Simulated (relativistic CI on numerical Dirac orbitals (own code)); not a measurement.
One change at a time: Pa XXXII

Base calculation: Dirac-Coulomb-Breit CI, orbitals from a KLI potential per configuration, a model potential for QED, unscaled Slater integrals.

Configurations in the expansion (outside the closed core [Kr]): 4d10 4f14, 4d10 4f13 5s, 4d10 4f12 5s2, 4d10 4f13 5p, 4d10 4f12 5s 5p, 4d10 4f12 5p2, 4d10 4f13 5d, 4d10 4f12 5s 5d, 4d9 4f13 5s2, 4d10 4f12 5p 5d, 4d9 4f14 5s, 4d10 4f13 5f, 4d9 4f13 5s 5p, 4d10 4f13 6s, 4d10 4f12 5d2, 4d9 4f14 5p. Levels of other configurations are missing.

Variants: (1) P86 correlation estimate; (2) QED terms removed; (3) one mean potential for all configurations. Shifts of the energy above 4d10 4f14 1S_0, in eV, for the lowest level and the first level of each name with at least 55 % of one term (blank where a level changes its place among those of its configuration and J or its character, or is not in the variant):

| Level | Base | Δ(1) | Δ(2) | Δ(3) |
| --- | --- | --- | --- | --- |
| 4d10 4f14 1S_0 | 0.000 | 0.000 | 0.000 | 0.000 |
| 4d10 4f13 5s 3F°_4 | 143.801 | +1.411 | -0.920 | -1.222 |
| 4d10 4f13 5s 3F°_2 | 154.389 | +1.411 | -0.958 | -1.222 |
| 4d10 4f13 5p 3D_3 | 210.592 | +1.665 | -0.179 | -1.196 |
| 4d10 4f13 5p 3G_3 | 221.416 | +1.665 | -0.216 | -1.189 |
| 4d10 4f13 5p 3G_5 | 279.866 | +1.665 | -0.209 | -1.182 |
| 4d10 4f13 5p 3F_4 | 282.988 | +1.665 | -0.209 | -1.165 |
| 4d10 4f13 5p 3D_1 | 288.815 | +1.664 | -0.247 | -1.184 |
| 4d10 4f12 5s2 3H_6 | 295.621 | +2.577 | -1.868 | +0.253 |
| 4d10 4f12 5s2 3F_4 | 297.320 | +2.577 | -1.867 | +0.229 |
| 4d10 4f12 5s2 3H_5 | 305.690 | +2.577 | -1.905 | +0.373 |
| 4d10 4f12 5s2 3F_3 | 308.057 | +2.577 | -1.905 | +0.351 |
| 4d10 4f12 5s2 3P_0 | 311.304 | +2.578 | -1.873 | +0.138 |
| 4d10 4f12 5s2 3P_2 | 312.961 | +2.578 | -1.905 | +0.313 |
| 4d10 4f12 5s2 1I_6 | 314.490 | +2.577 | -1.903 | +0.289 |
| 4d10 4f12 5s2 3P_1 | 316.432 | +2.578 | -1.904 | +0.276 |
| 4d10 4f12 5s2 3H_4 | 317.281 | +2.577 | -1.942 | +0.485 |
| 4d10 4f12 5s2 1S_0 | 335.154 | +2.578 | -1.935 | +0.286 |
| 4d10 4f12 5s 5p 5D°_1 | 374.846 | +2.789 | -1.149 | +0.243 |

At this charge energies of transitions that change n are usually good to better than 1 %, and those within a shell (Δn = 0) to a few per cent.

Ionisation energy from the two ground configurations alone: base 1220.98 eV; P86 correlation estimate 1223.18 eV. The NIST ASD value (theoretical) is 1150 eV. The gap of more than 2 % comes from missing correlation, or from a tabulated value that is itself an estimate.

LS names give the leading component of a level, which can be under half, so a name can repeat, a term be missing and a line seem to break the LS rules.

Timing: 4 timed runs behind this took 0.81 to 1.3 s of wall time each, on one thread (processor not recorded).
